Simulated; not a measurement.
# Ligand exchange: Sn(CH3)3Br + CHF2I → Sn(CH3)3I + CHBrF2

Gas-phase species: Sn(CH3)3Br (trimethyltin bromide), singlet; CHF2I (difluoroiodomethane) `FC(F)I`, singlet; Sn(CH3)3I (iodotrimethylstannane), singlet; CHBrF2 (bromodifluoromethane) `FC(F)Br`, singlet. The partners trade Br for I: Sn–Br and C–I bonds give way to Sn–I and C–Br.

Shapes, held fixed at every level: PBE0-D4/def2-TZVP. Programs: an electronic-structure code. The zero-point and thermal change to 298 K, harmonic and unscaled (PBE0-D4/def2-TZVP), is +0.8 kJ/mol.

```json
{"level": "HF/def2-SVP", "kind": "Hartree–Fock", "ΔH(298 K) (kJ/mol)": "-16.6", "less CCSD(T)/def2-TZVPP": "-10.2"}
{"level": "r2SCAN-D4/def2-TZVPP", "kind": "meta-GGA", "ΔH(298 K) (kJ/mol)": "-5.1", "less CCSD(T)/def2-TZVPP": "+1.3"}
{"level": "B3LYP-D4/def2-TZVPP", "kind": "global hybrid", "ΔH(298 K) (kJ/mol)": "-3.9", "less CCSD(T)/def2-TZVPP": "+2.5"}
{"level": "PBE0-D4/def2-TZVPP", "kind": "global hybrid", "ΔH(298 K) (kJ/mol)": "-8.1", "less CCSD(T)/def2-TZVPP": "-1.7"}
{"level": "MP2/def2-TZVPP", "kind": "perturbation theory", "ΔH(298 K) (kJ/mol)": "-10.4", "less CCSD(T)/def2-TZVPP": "-4.0"}
{"level": "CCSD(T)/def2-SVP", "kind": "coupled cluster or CI", "ΔH(298 K) (kJ/mol)": "-12.7", "less CCSD(T)/def2-TZVPP": "-6.3"}
{"level": "CCSD/def2-TZVPP", "kind": "coupled cluster or CI", "ΔH(298 K) (kJ/mol)": "-6.7", "less CCSD(T)/def2-TZVPP": "-0.3"}
{"level": "CCSD(T)/def2-TZVPP", "kind": "coupled cluster or CI", "ΔH(298 K) (kJ/mol)": "-6.4", "less CCSD(T)/def2-TZVPP": "0.0"}
```

The highest level, CCSD(T)/def2-TZVPP, gives ΔH(298 K) = -6.4 kJ/mol; the levels span -16.6 to -3.9. The column of differences is taken from that level and isn't an error. No measured value is set beside it here. For atoms past krypton def2 sets carry core potentials with scalar relativity. Relativity is left out for Br. Outer-core shells of Br, I, Sn are correlated, in sets that cover them unevenly.

Time and hardware: 24 timed runs behind this (inputs of 5 to 14 atoms) took 1.3 s to 4.2 min of wall time each (median 6.8 s), on 2 to 4 threads of AMD EPYC 7R13 or Arm Neoverse V1 (where recorded), plus one NVIDIA H100 GPU for 12 of the runs. Among them: B3LYP-D4/def2-TZVPP single point (4 runs), 1.7 to 9 s each on 2 to 4 threads, plus one NVIDIA H100 GPU for 2 of the runs; PBE0-D4/def2-TZVP vibrational analysis (4 runs), 22 s to 4.2 min each on 2 to 4 threads, plus one NVIDIA H100 GPU for 2 of the runs. Each time covers all that its run computed. Some hosts and some GPUs were shared, and the program was a development build.
